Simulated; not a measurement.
The numbers below are computed, except where a source is named.
All-electron atom: Ge in [Ar] 3d8 4s2 4p2 5p2 (not the ground configuration).

Code: a radial shooting solver on a logarithmic mesh with Libxc functionals. Model: scalar-relativistic Kohn-Sham, LDA (Slater exchange, Perdew-Wang correlation), spin-polarised, spherical densities, finite nucleus; open shells are filled with parallel spins first; Fermi nuclear charge, rms radius 4.0742 fm.

Energy parts (hartree):
part                       energy
total                 -2092.74870
kinetic                2130.02991
electron-nucleus      -5013.00370
Hartree                 865.37997
exchange-correlation    -75.15488

Orbitals (lengths in bohr, moments of r in powers of bohr; r(90%) holds 90 % of the orbital's charge):
[
 {"orbital": "1s up", "occ.": "1", "eigenvalue (hartree)": "-403.4085", "<r>": "0.04707", "<1/r>": "32.33", "r(90%)": "0.0841"},
 {"orbital": "1s down", "occ.": "1", "eigenvalue (hartree)": "-403.4014", "<r>": "0.04707", "<1/r>": "32.33", "r(90%)": "0.0841"},
 {"orbital": "2s up", "occ.": "1", "eigenvalue (hartree)": "-51.77798", "<r>": "0.2105", "<1/r>": "7.091", "r(90%)": "0.326"},
 {"orbital": "2s down", "occ.": "1", "eigenvalue (hartree)": "-51.70592", "<r>": "0.2103", "<1/r>": "7.096", "r(90%)": "0.325"},
 {"orbital": "2p up", "occ.": "3", "eigenvalue (hartree)": "-45.46559", "<r>": "0.1840", "<1/r>": "6.959", "r(90%)": "0.301"},
 {"orbital": "2p down", "occ.": "3", "eigenvalue (hartree)": "-45.40765", "<r>": "0.1838", "<1/r>": "6.963", "r(90%)": "0.300"},
 {"orbital": "3s up", "occ.": "1", "eigenvalue (hartree)": "-7.44455", "<r>": "0.6153", "<1/r>": "2.321", "r(90%)": "0.917"},
 {"orbital": "3s down", "occ.": "1", "eigenvalue (hartree)": "-7.33141", "<r>": "0.6164", "<1/r>": "2.316", "r(90%)": "0.919"},
 {"orbital": "3p up", "occ.": "3", "eigenvalue (hartree)": "-5.50336", "<r>": "0.6318", "<1/r>": "2.181", "r(90%)": "0.966"},
 {"orbital": "3p down", "occ.": "3", "eigenvalue (hartree)": "-5.39104", "<r>": "0.6332", "<1/r>": "2.175", "r(90%)": "0.969"},
 {"orbital": "3d up", "occ.": "5", "eigenvalue (hartree)": "-2.31116", "<r>": "0.6710", "<1/r>": "1.898", "r(90%)": "1.11"},
 {"orbital": "3d down", "occ.": "3", "eigenvalue (hartree)": "-2.19581", "<r>": "0.6746", "<1/r>": "1.890", "r(90%)": "1.12"},
 {"orbital": "4s up", "occ.": "1", "eigenvalue (hartree)": "-0.99754", "<r>": "1.773", "<1/r>": "0.7495", "r(90%)": "2.60"},
 {"orbital": "4s down", "occ.": "1", "eigenvalue (hartree)": "-0.91057", "<r>": "1.789", "<1/r>": "0.7439", "r(90%)": "2.64"},
 {"orbital": "4p up", "occ.": "2", "eigenvalue (hartree)": "-0.59139", "<r>": "2.078", "<1/r>": "0.6326", "r(90%)": "3.11"},
 {"orbital": "4p down", "occ.": "0", "eigenvalue (hartree)": "-0.51103", "<r>": "2.120", "<1/r>": "0.6210", "r(90%)": "3.19"},
 {"orbital": "5p up", "occ.": "2", "eigenvalue (hartree)": "-0.08359", "<r>": "6.181", "<1/r>": "0.2056", "r(90%)": "8.97"},
 {"orbital": "5p down", "occ.": "0", "eigenvalue (hartree)": "-0.04867", "<r>": "6.956", "<1/r>": "0.1837", "r(90%)": "10.3"}
]

The highest occupied level is 5p up at -2.275 eV. The configuration is held as typed, so some empty levels lie below it. Summed over all electrons, <r^2> = 111.7 bohr^2, which gives a Langevin (diamagnetic) susceptibility term of -88.5 x 10^-6 cm^3/mol. The density falls to 0.001 e/bohr^3 at r = 5.80 bohr.

The run behind this took 0.14 s on one thread (processor not recorded).
